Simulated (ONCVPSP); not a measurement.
**Scattering properties, ONCV potential for tungsten**

* Element: tungsten (W)
* Generator: ONCVPSP 4.0.1
* Type: optimised norm-conserving Vanderbilt (ONCV)
* Functional: BLYP
* Relativity: scalar-relativistic
* Frozen core: [Kr] 4d10 4f14
* Valence charge: 14
* Reference configuration: 5s2 5p6 5d4 6s1 (charge +1)
* Partial waves: 5s+6s: rc 1.80 bohr, ncon 4, nbas 9, qcut 5.3 1/bohr, 2 projectors; 5p: rc 1.85 bohr, ncon 4, nbas 7, qcut 6.9 1/bohr, 2 projectors, debl 3 Ha; 5d: rc 2.10 bohr, ncon 4, nbas 8, qcut 8.8 1/bohr, 2 projectors, debl 3.9 Ha
* Local potential: polynomial inside 1.80 bohr (lpopt 3, dvloc0 1 Ha)
* Core correction: Teter function, parameters optimised by the program

The phase is arctan(r·R′/R) of the radial function R(r), unwrapped; energies in Ha, scanned from -5 to 5 Ha. A pole is an energy at which the radial function vanishes at the test radius. The pseudo phase is shifted by a multiple of π to meet the all-electron one at the reference energy, and phase errors are pseudo minus all-electron; the curves can meet again beyond the range given. Levels narrower than the energy grid can be missing from the lists of poles.

| channel | radius (bohr) | reference energy (Ha) | poles, all-electron | poles, pseudo | unbroken range about the reference energy with phases within 0.05 rad | phase error 1 Ha above the reference energy (rad) |
| --- | --- | --- | --- | --- | --- | --- |
| s | 1.83 | -0.45 | -2.90, 4.91 | -2.90, 4.45 | the whole range | -0.005 |
| p | 1.87 | -1.86 | -1.36 | -1.36 | the whole range | -0.000 |
| d | 2.14 | -0.43 | 0.32 | 0.32 | the whole range | -0.000 |

Phases in the p channel:

```tsv
E (Ha)	all-electron	pseudo
-4.96	1.314	1.314
-4.48	1.284	1.284
-4.00	1.241	1.241
-3.52	1.169	1.169
-3.04	1.020	1.020
-2.56	0.510	0.510
-2.08	-0.983	-0.983
-1.60	-1.475	-1.475
-1.12	-1.639	-1.639
-0.64	-1.743	-1.743
-0.16	-1.843	-1.843
0.32	-1.977	-1.977
0.80	-2.215	-2.215
1.28	-2.752	-2.752
1.76	-3.630	-3.630
2.24	-4.143	-4.143
2.72	-4.364	-4.364
3.20	-4.479	-4.479
3.68	-4.550	-4.551
4.16	-4.599	-4.600
4.64	-4.636	-4.637
```

Time and hardware: the ONCVPSP run behind this took 6 s of wall time on one thread (processor not recorded).
